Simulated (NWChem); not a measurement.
# AlH4OF; SMILES of its parts O.[F][AlH2]

```xyz
7

Al     0.7069    -0.2386    -0.0006
H      1.4755    -0.1568     1.3909
H      1.4761    -0.1588    -1.3919
F     -0.7381    -1.1302    -0.0006
O     -0.4587     1.3789    -0.0015
H     -1.3879     1.1099    -0.0014
H     -0.3694     2.3367     0.0028
```
Atoms are numbered in this order, from 1.

This is a stationary point of PBE0/def2-SVP (NWChem), point group Cs. 

Task: Is it a minimum? If not, what does it relax to?

Result: No. It has an imaginary frequency of 323i cm⁻¹. Following that mode (on a finer grid) lowers the energy by 1.4 kcal/mol and ends, with real frequencies alone, at point group C1:
```xyz
7

Al     0.6919    -0.2164     0.0369
H      1.4507    -0.3227     1.4251
H      1.4313     0.0449    -1.3524
F     -0.7703    -1.0812    -0.0669
O     -0.4366     1.4502     0.1347
H     -1.3158     1.0369     0.0806
H     -0.3616     2.0484    -0.6210
```
